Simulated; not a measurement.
`C[O][Mg][CH3]` + `[OH][Y]([OH])[OH]` → `C[O][Y]([OH])[OH]` + `[CH3][Mg][OH]`  (substitution at a C–O bond)

Isolated molecules relaxed with PBE0-D4/def2-TZVP; ΔE leaves out vibrations. CBS: MP2 limit from def2 TZ/QZ plus the TZ coupled-cluster correction, frozen cores. DFT in def2-TZVPP. def2 core potentials past Kr. For Mg, Y outer-core shells are correlated without core-valence functions, which leaves a few kJ/mol of doubt a bond. Each species was taken in one conformer, which may not be the lowest.

```csv
level,ΔE (kJ/mol)
PBE-QIDH,-4.9
PBE,-4.9
MP2/def2-SVP,-2.5
CCSD(T)/def2-TZVPP,-5.7
```

(1) What does CCSD(T)/CBS give? (An estimate is asked.)

Largest T1 diagnostic among the species: 0.014.

## Answers

(1) The calculation gave: -3.2 kJ/mol. The listed levels differ from it by -1.7, -1.7, 0.7, -2.5 kJ/mol.

Leaving LDA and LC-ωPBE aside and taking each functional with its dispersion term where it has one, the values, not all of them listed here, spread over 1.1 kJ/mol, from PBE-D4 to ωB97M-V. In def2-TZVPP, CCSD(T) changes the Hartree–Fock value by −3.3 kJ/mol (the triples alone add −0.7 kJ/mol) and MP2 changes it by −3.9 kJ/mol.

CCSD(T)/CBS has its own doubt, a few kJ/mol and more with outer-core shells, so smaller differences from it don't rank the levels.

Wall-clock times of runs on species here (7 to 10 atoms): LC-wPBE/def2-TZVPP single point (3 runs), 0.75 to 2.8 s each on 4 threads; CCSD(T)/def2-TZVPP single point (4 runs), 12 s to 4.7 min each on 2 to 4 threads. They ran on Arm Neoverse V1 or Arm Neoverse V2 (where recorded). Some hosts were shared with other jobs. The program was a development build.
